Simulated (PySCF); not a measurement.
Ligand exchange on a metal centre used in film growth or etching (Zn N(CH3)2-H). Gas-phase values, no solvent. One relaxed conformer stands for each flexible species; it need not be the lowest.

These are PBE-D3(BJ)/def2-TZVP // PBE-D3(BJ)/def2-SVP run with PySCF values and carry that method's errors. 

```tsv
species	charge on the central atom (Mulliken) (e)	HOMO (eV)	HOMO–LUMO gap (eV)	charge on the central atom (meta-Löwdin) (e)
0 of 2 N(CH3)2 replaced by H ([Zn(N(CH3)2)2])	0.04	-4.51	(withheld)	(withheld)
1 of 2 N(CH3)2 replaced by H	0.04	(withheld)	3.43	0.92
2 of 2 N(CH3)2 replaced by H ([Zn(H)2])	0.06	-6.85	5.45	0.83
```

Fill in the missing entries.


- 0 of 2 N(CH3)2 replaced by H ([Zn(N(CH3)2)2]), HOMO–LUMO gap (eV): 3.40
- 0 of 2 N(CH3)2 replaced by H ([Zn(N(CH3)2)2]), charge on the central atom (meta-Löwdin) (e): 1.08
- 1 of 2 N(CH3)2 replaced by H, HOMO (eV): -4.54
